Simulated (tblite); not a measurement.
Compound: C8H7Si (doublet state).
InChI=1S/C8H7Si/c1-2-7-3-5-8(9)6-4-7/h1,3-6H,9H2

The geometry is computed with GFN2-xTB (gas phase). This method treats the open shell by occupation alone, without spin polarisation.

Take the most abundant isotopes and a rigid rotor. 

Q: Give the principal moments of inertia and the rotational constants in MHz.

A: Ia = 91.39, Ib = 715.78, Ic = 807.18 u·Å²; 505379 MHz·u·Å²/I gives A = 5530, B = 706.0, C = 626.1 MHz.

Q: What kind of rotor is it?

A: A near-prolate asymmetric top: κ = (2 × 706.0 − 5530 − 626.1)/(5530 − 626.1) = -0.97.

Q: What does the inertial defect say?

A: Planar: Δ = Ic − Ia − Ib = 0.00 u·Å². For a rigid frame Δ = −2 Σ m c², so it vanishes when all atoms lie in the ab plane; here none is more than 0.01 Å from it.

Q: Give the coordinates in the principal-axis frame, origin at the centre of mass.

A: The sense of each axis is arbitrary; atoms in the order of the calculation.
```json
{"atom": "C1", "mass (u)": "12.000", "a (Å)": "-4.104", "b (Å)": "0.000", "c (Å)": "0.001"}
{"atom": "C2", "mass (u)": "12.000", "a (Å)": "-2.901", "b (Å)": "0.000", "c (Å)": "0.000"}
{"atom": "C3", "mass (u)": "12.000", "a (Å)": "-1.492", "b (Å)": "0.000", "c (Å)": "0.000"}
{"atom": "C4", "mass (u)": "12.000", "a (Å)": "-0.779", "b (Å)": "-1.207", "c (Å)": "0.000"}
{"atom": "C5", "mass (u)": "12.000", "a (Å)": "0.593", "b (Å)": "-1.205", "c (Å)": "0.000"}
{"atom": "C6", "mass (u)": "12.000", "a (Å)": "1.326", "b (Å)": "0.000", "c (Å)": "0.001"}
{"atom": "Si7", "mass (u)": "27.977", "a (Å)": "3.155", "b (Å)": "0.000", "c (Å)": "0.000"}
{"atom": "C8", "mass (u)": "12.000", "a (Å)": "0.592", "b (Å)": "1.204", "c (Å)": "0.000"}
{"atom": "C9", "mass (u)": "12.000", "a (Å)": "-0.779", "b (Å)": "1.207", "c (Å)": "-0.001"}
{"atom": "H10", "mass (u)": "1.008", "a (Å)": "-5.152", "b (Å)": "0.001", "c (Å)": "-0.002"}
{"atom": "H11", "mass (u)": "1.008", "a (Å)": "-1.325", "b (Å)": "-2.140", "c (Å)": "-0.003"}
{"atom": "H12", "mass (u)": "1.008", "a (Å)": "1.128", "b (Å)": "-2.145", "c (Å)": "-0.001"}
{"atom": "H13", "mass (u)": "1.008", "a (Å)": "3.892", "b (Å)": "-1.247", "c (Å)": "0.001"}
{"atom": "H14", "mass (u)": "1.008", "a (Å)": "3.891", "b (Å)": "1.248", "c (Å)": "0.001"}
{"atom": "H15", "mass (u)": "1.008", "a (Å)": "1.127", "b (Å)": "2.144", "c (Å)": "0.001"}
{"atom": "H16", "mass (u)": "1.008", "a (Å)": "-1.326", "b (Å)": "2.140", "c (Å)": "-0.002"}
```

Q: Estimate the classical rotational partition function at 10 K, 50 K and 100 K.

A: Point group C2v, symmetry number σ = 2; q = (√π/σ)·√((kT/h)³/(ABC)), k/h = 20836.6 MHz/K: 1700 at 10 K, 19100 at 50 K, 53900 at 100 K.

For this open shell read J as N, the rotation without spin; fine and hyperfine splittings come on top. Its GFN2-xTB frequencies are all real (lowest 72 cm⁻¹). Zero-point vibration and centrifugal distortion are left out.

Wall-clock times with 16 atoms in the input: GFN2-xTB geometry optimisation, 0.48 s; GFN2-xTB harmonic vibrations run, 0.62 s. They ran on one thread of Arm Neoverse V1. The times give a sense of scale, and aren't a controlled comparison. The hosts were shared with other jobs, which can slow a run.
